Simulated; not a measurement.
Trial structure: C2H10OSi2 (intended: SMILES C[SiH2][Si@@H](C)O), all coordinates scaled by 1.20.

```xyz
15

C      2.4791    -0.5713     0.1977
Si     1.0002     0.0149    -1.3781
Si    -1.2943     0.7455    -0.2038
C     -2.0863    -0.9715     0.9958
O     -0.9497     2.3494     1.0409
H      3.6245    -0.9267    -0.3797
H      1.9976    -1.5959     0.8980
H      2.6923     0.4610     1.0108
H      1.6390     1.3685    -2.3119
H      0.7022    -1.3579    -2.4454
H     -2.4725     1.1946    -1.4382
H     -2.2977    -2.0123     0.1933
H     -3.2311    -0.6169     1.5750
H     -1.1998    -1.3052     1.9312
H     -0.6036     3.2238     0.3145
```
Charge 0, spin multiplicity 1.

Question: What does the optimisation end at, by B3LYP (VWN5)/def2-TZVP, restricted?

Answer: After 15 energy evaluations the energy has fallen by 864.3 kJ/mol and the intended bonds are there. Against the start: Newly counted as bonds: C1–H6 (1.33 → 1.09 Å), C1–H7 (1.33 → 1.09 Å), C1–H8 (1.33 → 1.09 Å), Si2–Si3 (2.68 → 2.36 Å), Si2–H9 (1.76 → 1.49 Å), Si2–H10 (1.76 → 1.49 Å), Si3–H11 (1.76 → 1.49 Å), C4–H12 (1.33 → 1.09 Å), and also C4–H13, C4–H14 and O5–H15. The end point (C1): minimum.

Final geometry:
Bond lengths (Å): C1–Si2 1.888, C1–H6 1.092, C1–H7 1.092, C1–H8 1.092, Si2–Si3 2.364, Si2–H9 1.491, Si2–H10 1.490, Si3–C4 1.871, Si3–O5 1.668, Si3–H11 1.493, C4–H12 1.093, C4–H13 1.092, C4–H14 1.092, O5–H15 0.961; angles (°): Si2–C1–H6 110.8, Si2–C1–H7 111.1, Si2–C1–H8 111.0, H6–C1–H7 107.9, H6–C1–H8 108.0, H7–C1–H8 107.9, C1–Si2–Si3 113.5, C1–Si2–H9 109.2, C1–Si2–H10 109.6, Si3–Si2–H9 108.5, Si3–Si2–H10 109.2, H9–Si2–H10 106.7, Si2–Si3–C4 113.2, Si2–Si3–O5 111.1, Si2–Si3–H11 108.0, C4–Si3–O5 105.6, C4–Si3–H11 109.2, O5–Si3–H11 109.8, Si3–C4–H12 110.8, Si3–C4–H13 110.3, Si3–C4–H14 111.3, H12–C4–H13 108.1, H12–C4–H14 108.2, H13–C4–H14 108.0, Si3–O5–H15 118.0.

Bonds are judged by distance (1.2 times the sum of covalent radii, 1.32 for bridging hydrogen, 1.5 where pieces are held stiffly; atoms across a flat four-ring of two O, N, S or halogen bridges, and doubly bridged s-block atoms, are not joined).

The first relaxation and Hessian took about 10 core-minutes (a rough figure).
